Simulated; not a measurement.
Question: Ionisation of neutral nobelium, [Rn] 5f14 7s2, to [Rn] 5f14 7s1 as the strength of local exchange is varied. All-electron calculation, scalar-relativistic Kohn-Sham, Slater X-alpha exchange (alpha = 2/3 is LDA exchange), no correlation, spin-unpolarised, spherical densities, finite nucleus; Fermi nuclear charge, rms radius 5.9 fm (estimated from 0.836 A^(1/3) + 0.57 fm). Program: a radial shooting solver on a logarithmic mesh with Libxc functionals.

| alpha | E(No) (hartree) | exchange (hartree) | IE (eV) | -e of the level emptied (eV) | <r> of it (bohr) |
|---|---|---|---|---|---|
| 0.667 | -36513.4461 | -543.4641 | 6.217 | 3.457 (7s) | 3.821 |
| 0.744 | -36576.8788 | -607.3371 | 6.640 | 3.839 (7s) | 3.736 |
| 0.841 | -36656.9564 | -688.1310 | 7.195 | 4.346 (7s) | 3.636 |
| 0.866 | -36677.6254 | -709.0139 | 7.341 | 4.481 (7s) | 3.611 |
| x | -36797.7511 | -830.6153 | 8.219 | 5.299 (7s) | 3.475 |

Which alpha was used in the last row?

Answer: alpha = 1.011. NIST Atomic Spectra Database: 6.626 eV (measured). The Delta-SCF value meets it near alpha = 0.74. Spin polarisation and multiplet splitting are left out, so open shells lie too high by an amount that depends on their filling.

Beside tabulated values, note that spin-unpolarised runs miss the spin-polarisation part of the exchange energy of open shells, and scalar-relativistic runs lack spin-orbit coupling.

Run times: 10 timed runs behind this took 0.23 to 0.25 s of wall time each (median 0.24 s), on one thread (processor not recorded).
